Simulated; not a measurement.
Vertical ionisation from total energies

System: C4H12O4Si (SMILES CO[Si](OC)(OC)OC), singlet, at a GFN2-xTB geometry. Level: R2SCAN/def2-SVP run with an electronic-structure code. Sums are taken with unrounded values, so a last digit can differ.

Total energies at one geometry, open shells unrestricted:

```tsv
state	E (Eh)
charge +0, multiplicity 1	-749.45584
charge +1, multiplicity 2	-749.11933
```

Question: Work out the vertical ionisation energy.

Answer: IP = E(+1) - E(0) = 0.33651 Eh × 27.2114 eV/Eh = 9.16 eV. All are values of this method in this basis, for the states on which the SCF converged; none is measured.
